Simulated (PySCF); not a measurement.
A series of related molecules.

All values: PBE0/pcSseg-1 (PySCF) at GFN2-xTB geometries, gas phase, one conformer each.

Question: Rank by the highest Hirshfeld charge on any atom, lowest value first.
A. `C(F)(F)(OCCC(=O)O)F`
B. `[H]/N=C\CCC(O)=O`
C. `C[S@](=O)CCC(=O)O`

Answer: B (+0.217 e), A (+0.310 e), C (+0.342 e).

Question: Rank by HOMO–LUMO gap, highest first.
A. `C(CC(=O)O)[S@@](=O)C`
B. `O=C(O)CCOC(F)(F)F`
C. `[H]/N=C\CCC(=O)O`
D. `O=C(O)CCc1cccs1`

Answer: B (8.52 eV), C (7.14 eV), A (6.58 eV), D (6.29 eV).

All values together:

```tsv
SMILES	formula	μ (D)	HOMO (eV)	LUMO (eV)	lowest IAO charge (e)	highest IAO charge (e)	lowest Hirshfeld charge (e)	highest Hirshfeld charge (e)
C[S@](=O)CCC(=O)O	C4H8O3S	3.31	-6.43	0.14	-0.914 (O)	+1.111 (S)	-0.365 (O)	+0.342 (S)
O=C(O)CCc1cccs1	C7H8O2S	1.10	-6.68	-0.39	-0.479 (O)	+0.540 (C)	-0.265 (O)	+0.217 (C)
O=C(O)CCOC(F)(F)F	C4H5F3O3	3.34	-8.68	-0.15	-0.477 (O)	+0.950 (C)	-0.262 (O)	+0.310 (C)
[H]/N=C\CCC(=O)O	C4H7NO2	2.92	-7.32	-0.17	-0.478 (O)	+0.537 (C)	-0.268 (O)	+0.217 (C)
```

Conformers: `[CH3:1][S@:2](=[O:3])[CH2:4][CH2:5][C:6](=[O:7])[OH:8]` with C1–S2–C4–C5 151°, S2–C4–C5–C6 58°, C4–C5–C6–O7 -10°, C5–C6–O8–H 177°; `[O:1]=[C:2]([OH:3])[CH2:4][CH2:5][c:6]1[cH:7][cH:8][cH:9][s:10]1` with O1–C2–O3–H 0°, O1–C2–C4–C5 32°, C2–C4–C5–C6 67°, C4–C5–C6–C7 -99°; `[O:1]=[C:2]([OH:3])[CH2:4][CH2:5][O:6][C:7]([F:8])([F:9])[F:10]` with O1–C2–O3–H 0°, O1–C2–C4–C5 0°, C2–C4–C5–O6 180°, C4–C5–O6–C7 180°; `[H]/[N:1]=[CH:2]\[CH2:3][CH2:4][C:5](=[O:6])[OH:7]` with N1–C2–C3–C4 -117°, C2–C3–C4–C5 70°, C3–C4–C5–O6 36°, C4–C5–O7–H -179°.

Time and hardware: 4 timed runs behind this (PBE0/pcSseg-1 NMR shielding; inputs of 14 to 18 atoms) needed 16 to 50 s of wall time each, on one thread of AMD EPYC 7B13 or Arm Neoverse V1. The hosts were shared with other jobs, which can slow a run.
